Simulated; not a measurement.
Values are calculated unless marked as measured or tabulated.
Ni14+, 14 electrons, occupied as [Ne] 3s2 3p2 (the NIST ground configuration).

Level of theory: non-relativistic Kohn-Sham, LDA (Slater exchange, Perdew-Wang correlation), spin-unpolarised, spherical densities, point nucleus (a radial shooting solver on a logarithmic mesh with Libxc functionals).

Energy parts (eV):
part                      energy
total                 -38463.754
kinetic                38435.429
electron-nucleus      -84977.712
Hartree                 9336.317
exchange-correlation   -1257.789

Orbitals (lengths in bohr, moments of r in powers of bohr; r(90%) holds 90 % of the orbital's charge):
orbital	occ.	eigenvalue (eV)	<r>	<1/r>	r(90%)	<r^4>
1s	2	-8567.587	0.05491	27.47	0.0978	0.00004159
2s	2	-1409.098	0.2464	5.992	0.380	0.008742
2p	6	-1291.390	0.2144	5.953	0.350	0.006271
3s	2	-477.6603	0.6398	2.253	0.930	0.3188
3p	2	-440.1137	0.6296	2.192	0.933	0.3183

The highest occupied level is 3p at -440.11 eV. The electron density at the nucleus is 1.499e+04 e/bohr^3. For comparison, the ionisation energy in NIST's Atomic Spectra Database is 463 eV (semi-empirical). In exact Kohn-Sham theory the highest level is minus the ionisation energy, but local and semilocal functionals leave it too shallow, through self-interaction and a potential that decays too fast; potentials with the right tail come closer. Summed over all electrons, <r^2> = 2.331 bohr^2, which gives a Langevin (diamagnetic) susceptibility term of -1.85 x 10^-6 cm^3/mol. The density falls to 0.001 e/bohr^3 at r = 1.55 bohr.

Beside tabulated values, note that spin-unpolarised runs miss the spin-polarisation part of the exchange energy of open shells.

The calculation behind this took 0.05 s (wall time) on one thread (processor not recorded).
